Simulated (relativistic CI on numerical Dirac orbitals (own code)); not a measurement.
## Line list: Electric-dipole lines, Cf80+

Method of calculation: Dirac-Coulomb-Breit CI, KLI orbitals optimised for each configuration, QED by a radiative potential, unscaled Slater integrals (own radial code, finite nucleus).

Configuration list (outside the closed core [Ne]): 3s²3p⁶, 3s²3p⁵3d, 3s3p⁶3d, 3s²3p⁵4s, 3s²3p⁵4p, 3s²3p⁵4d, 3s²3p⁵4f, 3s3p⁶4s, 3p⁶3d², 3p⁵3d³, 3p⁵3d²4s, 3p⁵3d²4p, 3p⁵3d²4d, 3p⁵3d²4f, 3p⁶3d4s, 3p⁵3d4s², 3p⁵3d4s4p, 3p⁵3d4s4d, 3p⁵3d4s4f. Double excitations out of closed p, d and f shells are left out; levels of such configurations are missing from the list, as are those of other unlisted configurations, and high levels can miss mixing partners.

```csv
λ vac (nm),Lower,Upper,A (s⁻¹),E lower (10³ cm⁻¹),E upper (10³ cm⁻¹)
0.18426,3s²3p⁶ ¹S0 [1],3s²3p⁵4d ³D°1 [164],3.01e+14,0.0,54271.0
0.22840,3s²3p⁶ ¹S0 [1],3s²3p⁵4d ¹P°1 [101],7.10e+14,0.0,43782.9
0.23795,3s²3p⁵3d ³F°2 [10],3s²3p⁵4f ³G3 [173],7.00e+14,14205.8,56232.0
0.23816,3s²3p⁵3d ³P°0 [2],3s²3p⁵4f ³D1 [114],3.57e+14,2774.2,44762.3
0.23833,3s²3p⁵3d ³F°3 [4],3s²3p⁵4f ³F3 [118],1.41e+14,2937.1,44896.6
0.23846,3s²3p⁵3d ³P°1 [3],3s²3p⁵4f ³D2 [117],4.28e+14,2920.1,44855.5
0.23864,3s²3p⁵3d ³D°2 [5],3s²3p⁵4f ³F3 [118],5.56e+14,2992.9,44896.6
0.23868,3s²3p⁵3d ³F°3 [4],3s²3p⁵4f ³G4 [116],6.95e+14,2937.1,44834.7
0.23888,3s²3p⁵3d ³D°2 [5],3s²3p⁵4f ³D2 [117],2.42e+14,2992.9,44855.5
0.23899,3s²3p⁵3d ³P°1 [3],3s²3p⁵4f ³D1 [114],3.40e+14,2920.1,44762.3
0.23995,3s²3p⁵3d ³D°1 [11],3s²3p⁵4f ³F2 [174],6.18e+14,14646.3,56321.9
0.24930,3s²3p⁵3d ³F°4 [6],3s²3p⁵4f ³F4 [121],7.49e+13,5171.7,45283.3
0.24964,3s²3p⁵3d ³P°2 [12],3s²3p⁵4f ³D3 [175],6.80e+14,16550.2,56608.5
0.24988,3s²3p⁵3d ³F°3 [13],3s²3p⁵4f ³G4 [176],7.07e+14,16606.5,56626.5
0.25005,3s²3p⁵3d ³F°4 [6],3s²3p⁵4f ³G5 [119],7.07e+14,5171.7,45164.1
0.25009,3s²3p⁵3d ¹D°2 [7],3s²3p⁵4f ¹F3 [120],5.86e+14,5241.7,45228.0
0.25053,3s²3p⁵3d ³D°3 [8],3s²3p⁵4f ³F4 [121],6.30e+14,5367.4,45283.3
0.25087,3s²3p⁵3d ³D°3 [8],3s²3p⁵4f ¹F3 [120],1.24e+14,5367.4,45228.0
0.25240,3s²3p⁵3d ¹P°1 [9],3s²3p⁵4f ¹D2 [122],5.67e+14,5708.4,45328.6
0.27730,3s²3p⁶ ¹S0 [1],3s²3p⁵4s ¹P°1 [21],1.36e+14,0.0,36061.9
0.27905,3p⁶3d² ³F2 [18],3p⁵3d²4s ³G°3 [188],1.36e+14,34257.1,70092.7
0.67567,3p⁶3d² ³F2 [18],3p⁵3d³ ³D°1 [128],4.97e+13,34257.1,49057.2
0.68110,3p⁶3d² ¹G4 [24],3p⁵3d³ ¹F°3 [142],3.76e+13,36687.1,51369.4
0.68277,3s²3p⁶ ¹S0 [1],3s²3p⁵3d ³D°1 [11],3.93e+13,0.0,14646.3
0.68376,3p⁶3d² ³F3 [22],3p⁵3d³ ³D°2 [137],3.76e+13,36527.1,51152.1
0.68541,3p⁶3d² ¹G4 [24],3p⁵3d³ ¹G°4 [139],4.48e+13,36687.1,51277.0
0.68813,3p⁶3d² ³F4 [32],3p⁵3d³ ³G°5 [157],3.46e+13,38890.8,53423.0
0.68834,3p⁶3d² ³F4 [32],3p⁵3d³ ³F°4 [156],3.41e+13,38890.8,53418.4
0.69633,3p⁶3d² ³F2 [18],3p⁵3d³ ³F°2 [126],2.77e+13,34257.1,48618.1
0.70048,3s²3p⁵3d ¹D°2 [7],3s3p⁶3d ¹D2 [17],2.50e+13,5241.7,19517.7
0.70505,3s²3p⁵3d ³F°3 [4],3s3p⁶3d ³D2 [15],4.49e+13,2937.1,17120.6
0.70543,3s²3p⁵3d ³F°4 [6],3s3p⁶3d ³D3 [16],4.12e+13,5171.7,19347.5
0.70583,3s²3p⁵4s ³P°2 [20],3s3p⁶4s ³S1 [129],5.59e+13,36013.8,50181.4
0.70670,3s²3p⁵3d ³D°3 [8],3s3p⁶3d ¹D2 [17],1.98e+13,5367.4,19517.7
0.70783,3s²3p⁵3d ³D°2 [5],3s3p⁶3d ³D2 [15],1.56e+13,2992.9,17120.6
0.70857,3s²3p⁵3d ³P°1 [3],3s3p⁶3d ³D1 [14],2.58e+13,2920.1,17033.0
0.71225,3s²3p⁵3d ³D°2 [5],3s3p⁶3d ³D1 [14],2.61e+13,2992.9,17033.0
0.71530,3s²3p⁵3d ³D°3 [8],3s3p⁶3d ³D3 [16],1.69e+13,5367.4,19347.5
0.72415,3s²3p⁵3d ¹P°1 [9],3s3p⁶3d ¹D2 [17],1.74e+13,5708.4,19517.7
1.7445,3s²3p⁵4p ³D2 [28],3s²3p⁵4d ³F°3 [97],6.92e+12,37105.0,42837.2
1.7487,3p⁶3d² ¹G4 [24],3p⁵3d³ ¹F°3 [92],3.76e+12,36687.1,42405.7
1.7518,3s²3p⁶ ¹S0 [1],3s²3p⁵3d ¹P°1 [9],3.92e+12,0.0,5708.4
1.7760,3p⁶3d² ¹G4 [24],3p⁵3d³ ¹G°4 [90],3.95e+12,36687.1,42317.9
1.7780,3p⁶3d² ³F2 [18],3p⁵3d³ ³G°3 [53],3.19e+12,34257.1,39881.4
1.8230,3s²3p⁵4s ³P°2 [20],3s²3p⁵4p ³D3 [58],6.70e+12,36013.8,41499.1
```

Terms are leading LS components. Brackets give the number of a level in order of energy, since labels repeat. The list gives strong lines, with weight on those to low levels, without lines whose two gauges differ by over a factor of 2.5, among the lowest 200 of 1944 levels, so that lines to higher ones, which can be the strongest, are missing. Levels whose partners in the same complex of configurations lie outside the list can be far off, and so can their lines. Rates are taken at the computed energies, electric ones in the length gauge.

At this charge energies of transitions that change n are usually good to better than 1 %, and those within a shell (Δn = 0) to a few per cent.

Task: From the table, what is the radiative lifetime of 3s3p⁶3d ¹D2?

Result: The listed rates from this level add up to about 6.22e+13 s⁻¹, 99 % of its decay; with all channels τ = 1.59e-14 s.

LS names give the leading component of a level, which can be under half, so a name can repeat, a term be missing and a line seem to break the LS rules.

Time and hardware: the calculation behind this took 2.5 s on one thread of Arm Neoverse N1. The host was shared with other jobs, which can slow a run.
